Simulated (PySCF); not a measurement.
Highest harmonic wavenumber (cm⁻¹) of eight silicon and germanium compounds: PBE-D3(BJ) beside ωB97X-D3(BJ), computed with PySCF for isolated molecules in the bases named; differences from unrounded values. The eight are the first of their class met in an unordered collection, after screening for sound electronic states; none was chosen by its value. Each level has its own optimised geometry.

```
molecule                                                      basis  ωB97X-D3(BJ)  PBE-D3(BJ)  difference
---------------------------------------------------------  --------  ------------  ----------  ----------
C₃H₅NOSi, SMILES C1=C[Si@@H](C=N1)O                        def2-SVP          3932  (withheld)  (withheld)
N,N-disilylmethanamine (CH9NSi2), SMILES CN([SiH3])[SiH3]  def2-SVP          3129        3020        -110
C4H3FSi, SMILES C([SiH](C#C)F)#C                           def2-SVP          3470  (withheld)  (withheld)
F2GeH4OSi, SMILES [Si]([GeH3])(F)(O)F                      def2-SVP          3921  (withheld)  (withheld)
C2H9NOSi2, SMILES CN1C[Si@@H](O)[SiH2]1                    def2-SVP          3938        3774        -164
C4H5NSi, SMILES N#CC1=CC[SiH2]1                            def2-SVP          3174        3057        -117
Ge(F)2(SH)2 (F₂GeH₂S₂), SMILES [F][Ge]([F])([SH])[SH]      def2-SVP          2757        2614        -143
GeH₅NO₃, SMILES [NH2][Ge]([OH])([OH])[OH]                  def2-SVP          3915        3736        -180
```

Problem. Complete the blanks. (Estimate from the structure and the level; the computed values follow.)

Solution. 
- C4H3FSi, SMILES C([SiH](C#C)F)#C, PBE-D3(BJ): 3389
- C4H3FSi, SMILES C([SiH](C#C)F)#C, difference: -81
- C₃H₅NOSi, SMILES C1=C[Si@@H](C=N1)O, PBE-D3(BJ): 3759
- C₃H₅NOSi, SMILES C1=C[Si@@H](C=N1)O, difference: -172
- F2GeH4OSi, SMILES [Si]([GeH3])(F)(O)F, PBE-D3(BJ): 3746
- F2GeH4OSi, SMILES [Si]([GeH3])(F)(O)F, difference: -175

PBE-D3(BJ) lies below ωB97X-D3(BJ) in 8 and above it in 0 of the eight; the mean signed difference is -143 and the largest -180 cm⁻¹.
